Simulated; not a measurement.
Consider the redistribution: `[SiH3][SnH]([Cl])[Cl]` + `CN[SiH](N)N` → `C[NH][SnH]([Cl])[Cl]` + `N[SiH](N)[SiH3]`.

Calculated with an electronic-structure code (gas phase, PBE0-D4/def2-TZVP geometries, no zero-point term in ΔE). CBS: MP2 limit from def2 TZ/QZ plus the TZ coupled-cluster correction, frozen cores. Functionals use def2-TZVPP. Elements past krypton have def2 core potentials. For Sn outer-core shells are correlated without core-valence functions, which leaves a few kJ/mol of doubt a bond. One conformer a species, not always the lowest.

```json
{"level": "r2SCAN-D4", "ΔE (kJ/mol)": "107.3"}
{"level": "r2SCAN", "ΔE (kJ/mol)": "107.6"}
{"level": "HF/def2-TZVPP", "ΔE (kJ/mol)": "118.8"}
{"level": "SCS-MP2/def2-TZVPP", "ΔE (kJ/mol)": "107.8"}
```

Task: What does CCSD(T)/CBS give? (An estimate is asked.)

Result: Computed: +105.7 kJ/mol. The listed levels differ from it by 1.6, 1.9, 13.1, 2.1 kJ/mol.

Largest T1 diagnostic among the species: 0.012.

From PBE to PBE0 (25 % exact exchange), in def2-TZVPP and without D4, ΔE moves by +7.3 kJ/mol. In def2-TZVPP, CCSD(T) changes the Hartree–Fock value by −14.0 kJ/mol (the triples alone add −3.5 kJ/mol) and MP2 changes it by −9.4 kJ/mol.

CCSD(T)/CBS has its own doubt, a few kJ/mol and more with outer-core shells, so smaller differences from it don't rank the levels.

Wall times of runs on species here (8 to 14 atoms): PBE0-D4/def2-TZVPP single point (4 runs), 2.4 to 5.5 s each; CCSD(T)/def2-TZVPP single point (4 runs), 84 s to 4.9 min each. They ran on 4 threads of Arm Neoverse V1 or Arm Neoverse V2 (where recorded). Some hosts were shared, so the times are rough. The program was a development build.
